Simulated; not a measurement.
A set of 12 reactions (hydrogenolysis), with CCSD(T)/CBS values in kJ/mol:

```tsv
reaction	ΔE
`FCCOC(F)(F)F` + H₂ → `CCOC(F)(F)F` + H–F	-119.3
`CB(F)[NH][AlH2]` + H₂ → `CB[NH][AlH2]` + H–F	131.9
`FC[SiH](F)S` + H₂ → `FC[SiH2]S` + H–F	119.6
`O=CBF` + H₂ → `BF` + `C=O`	-28.4
`F[Si@H]1O[C@@H]1Cl` + H₂ → `F[SiH]1CO1` + HCl	-75.8
`[CH3][Ga]([OH])[CH2]Cl` + H₂ → `[CH3][Ga]([CH3])[OH]` + HCl	-94.6
`[OH][GeH]([F])[SH]` + H₂ → `[F][GeH2][SH]` + H₂O	22.4
`C=[CH][Sn]([F])([F])[F]` + H₂ → `[F][SnH]([F])[F]` + `C=C`	-16.8
`CC1(C)CO1` + H₂ → `CC1CO1` + CH₄	-47.6
`N[SiH2][SiH](O)F` + H₂ → `O[SiH](F)[SiH3]` + NH₃	16.3
`C[SiH](Cl)Br` + H₂ → `Cl[SiH2]Br` + CH₄	-10.6
`N[SiH2][SiH](O)F` + H₂ → `N[SiH2][SiH2]F` + H₂O	87.8
```

Computed with an electronic-structure code on PBE0-D4/def2-TZVP structures; ΔE is electronic, products minus reactants. CBS: MP2 limit from def2 TZ/QZ plus the TZ coupled-cluster correction, frozen cores. This one scheme is used for every species. DFT in def2-TZVPP. B3LYP here is the variant with VWN-RPA as its local correlation; programs differ in this. def2 core potentials past Kr. For Br, Ga, Ge, Sn outer-core shells are correlated without core-valence functions, which leaves a few kJ/mol of doubt a bond. Scalar relativity is left out up to krypton. Each species was taken in one conformer, which may not be the lowest. Close contacts that the SMILES don't draw, and that count in the energies: Al···F 2.01 Å in `CB(F)[NH][AlH2]`; H···Al 1.95 Å in `CB[NH][AlH2]`.

Task: Give the mean, mean absolute and largest difference (level minus CCSD(T)/CBS, kJ/mol) for: PBE-D4, PBE0-D4, B3LYP-D4, B2PLYP, PBE, B3LYP, HF/def2-TZVPP, MP2/def2-TZVPP, SCS-MP2/def2-TZVPP, CCSD(T)/def2-TZVPP, MP2/def2-QZVPP, SCS-MP2/def2-QZVPP, HF/CBS(def2), MP2/CBS(def2). (Best estimate.)

Result: the program gave:
| level | mean | mean absolute | largest |
| --- | --- | --- | --- |
| PBE-D4 | 2.3 | 4.3 | 13.0 |
| PBE0-D4 | -1.8 | 3.3 | -6.5 |
| B3LYP-D4 | 1.7 | 4.2 | 11.9 |
| B2PLYP | -1.5 | 4.6 | -8.9 |
| PBE | -1.8 | 5.4 | 9.8 |
| B3LYP | -4.9 | 7.3 | -15.5 |
| HF/def2-TZVPP | -13.3 | 15.9 | -30.0 |
| MP2/def2-TZVPP | 2.9 | 3.8 | 9.0 |
| SCS-MP2/def2-TZVPP | 0.3 | 2.7 | 7.1 |
| CCSD(T)/def2-TZVPP | -0.7 | 2.3 | 3.8 |
| MP2/def2-QZVPP | 3.4 | 4.4 | 6.8 |
| SCS-MP2/def2-QZVPP | 0.6 | 1.9 | 4.9 |
| HF/CBS(def2) | -13.2 | 15.9 | -30.6 |
| MP2/CBS(def2) | 3.7 | 4.9 | 7.5 |

The largest T1 diagnostic in the set is 0.015, for `C=O` (customary mark 0.02).

CCSD(T)/CBS is a level of theory with its own doubt, and the functionals carry their triple-zeta basis error, so these figures describe this set and don't rank the functionals.

Wall-clock times of runs on species here (2 to 13 atoms): PBE-D4/def2-TZVPP single point (31 runs), 0.1 to 4.8 s each on 2 to 4 threads, plus one NVIDIA H100 GPU for 2 of the runs; B3LYP-D4/def2-TZVPP single point (31 runs), 0.1 to 7.5 s each on 2 to 4 threads, plus one NVIDIA H100 GPU for 2 of the runs; MP2/def2-QZVPP single point (22 runs), 6 to 41 s each on 2 to 4 threads, plus one NVIDIA H100 GPU for 2 of the runs; PBE0-D4/def2-TZVP vibrational analysis (27 runs), 0.15 s to 5 min each on 2 to 4 threads, plus one NVIDIA H100 GPU for one of the runs. They ran on various AMD EPYC, Arm Neoverse and Intel Xeon processors (where recorded). Some hosts and some GPUs were shared with other jobs. The program was a development build.
